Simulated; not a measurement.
Reactions of CH₄ClFOSi (`C[Si](O)(F)Cl`).

Calculated with an electronic-structure code (gas phase, PBE0-D4/def2-TZVP geometries, no zero-point term in ΔE). CBS: MP2 limit from def2 TZ/QZ plus the TZ coupled-cluster correction, frozen cores. This one scheme is used for every species. def2 core potentials past Kr. For Mg, Te outer-core shells are correlated without core-valence functions, which leaves a few kJ/mol of doubt a bond. One conformer a species, not always the lowest. Close contacts that the SMILES don't draw, and that count in the energies: Al···S 2.63 Å in `C[SiH](S)[AlH][OH]`.

Question: Order these by ΔE at CCSD(T)/CBS, lowest first. (An estimate is asked.)
A. `C[Si](O)(F)Cl` + H₂S → `C[Si](F)(S)Cl` + H₂O
B. `C[Si](O)(F)Cl` + `[SH][Mg][Cl]` → `C[Si](O)(S)Cl` + `[F][Mg][Cl]`
C. `C[Si](O)(F)Cl` + `NBC1N[SiH2]1` → `C[Si](N)(O)Cl` + `FBC1N[SiH2]1`
D. `C[Si](O)(F)Cl` + `C[SiH](S)[AlH][OH]` → `C[Si](O)(F)[AlH][OH]` + `C[SiH](S)Cl`
E. `C[Si](O)(F)Cl` + `B[SiH](C)N=C` → `C=N[Si](O)(F)Cl` + `B[SiH](C)C`
F. `C[Si](O)(F)Cl` + `C=CC(=C)O` → `C[Si](O)(O)F` + `C=CC(=C)Cl`
G. `C[Si](O)(F)Cl` + H–F → `C[Si](F)(F)Cl` + H₂O
H. `C[Si](O)(F)Cl` + `C[CH2][AlH][TeH]` → `O[Si](F)(Cl)[TeH]` + `C[CH2][AlH][CH3]`

Answer: G (-8.6 kcal/mol), F (-2.6 kcal/mol), E (+1.8 kcal/mol), D (+4.9 kcal/mol), B (+11.0 kcal/mol), A (+12.9 kcal/mol), C (+16.8 kcal/mol), H (+24.3 kcal/mol).

Largest T1 diagnostic: 0.013, for `FBC1N[SiH2]1`.

Wall times of runs on species here: PBE0-D4/def2-TZVP vibrational analysis (14 runs), 0.8 s to 3.5 min each. They ran on 2 to 4 threads of various AMD EPYC, Arm Neoverse and Intel Xeon processors (where recorded), plus one NVIDIA H100 GPU for one of the runs. Some shared hosts and GPUs; development build.
